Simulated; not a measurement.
Neutral indium, 49 electrons, occupied as [Kr] 4d10 5s1.75 5p1 6s0.25 (fractional occupations, a model configuration). Calculated with a radial shooting solver on a logarithmic mesh with Libxc functionals: Dirac Kohn-Sham, AM05, spin-unpolarised, spherical densities, finite nucleus; open shells are shared between the two j in proportion to 2j + 1; Fermi nuclear charge, rms radius 4.6156 fm.

Unscreened Slater integrals over Kohn-Sham orbitals (cm^-1). Large and small components are both included.

F0(6s1/2,6s1/2): 21144
F0(6s1/2,5p3/2): 26769
G1(6s1/2,5p3/2): 3021.2
F0(6s1/2,5p1/2): 26892
G1(6s1/2,5p1/2): 2567.9
F0(6s1/2,5s1/2): 27498
G0(6s1/2,5s1/2): 951.67
F0(5p3/2,5p3/2): 55113
F2(5p3/2,5p3/2): 28354
F0(5p3/2,5p1/2): 56428
G2(5p3/2,5p1/2): 28959
F0(5p3/2,5s1/2): 63379
G1(5p3/2,5s1/2): 37890
F0(5p1/2,5p1/2): 57851
F0(5p1/2,5s1/2): 65470
G1(5p1/2,5s1/2): 40832
F0(5s1/2,5s1/2): 77397

Time and hardware: the run behind this needed 0.21 s of wall time on one thread (processor not recorded).
